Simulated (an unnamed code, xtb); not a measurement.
PBE against PBE0 for [C2H5Te]+, multiplicity 1. Each level is taken at its own relaxed geometries (xtb for GFN2-xTB; the unnamed code for the rest; where no basis is named, def2-TZVP with def2 ECPs; DFT functionals carry a dispersion term only where D3 is named).

The structure compared is the lowest at PBE0 among those that both levels reach and that pass the checks made (modes over 15 cm⁻¹, clear bonding, no singlet with degenerate open orbitals and, where defined, T1 under 0.022 for singlets or 0.03 for open shells and <S²> within 0.1 of the pure value). Its geometry at PBE0:

```xyz
8

C      1.6825    -0.1039     0.3576
Te     0.0178    -0.7044     1.1333
C     -1.3405     0.0999    -0.2782
H      2.6168    -0.3551     0.8511
H      1.7245     0.4783    -0.5578
H     -1.9035    -0.7321    -0.7013
H     -2.0086     0.7737     0.2580
H     -0.7806     0.6286    -1.0466
```
Charge +1, spin multiplicity 1.

```tsv
quantity	GFN2-xTB	PBE	PBE0	PBE − PBE0
mean C–H bond (Å)	1.089	1.095	1.088	+0.007
shortest C–Te bond (Å)	1.965	1.954	1.932	+0.022
longest C–Te bond (Å)	2.144	2.140	2.118	+0.022
highest mode (cm⁻¹)	3021	3190	3272	-82
harmonic zero-point energy (kcal/mol)	36.12	37.38	38.59	-1.22
```

The ab initio and DFT runs are restricted. Only some starts were tried; other isomers or loose complexes may lie lower. Modes are matched by rank, not by symmetry. 

PBE0 is itself an approximate functional, so these are differences between two approximations. Differences are taken before rounding.
Bonds are judged by distance (1.2 times the sum of covalent radii, 1.32 for bridging hydrogen, 1.5 where pieces are held stiffly; atoms across a flat four-ring of two O, N, S or halogen bridges, and doubly bridged s-block atoms, are not joined).
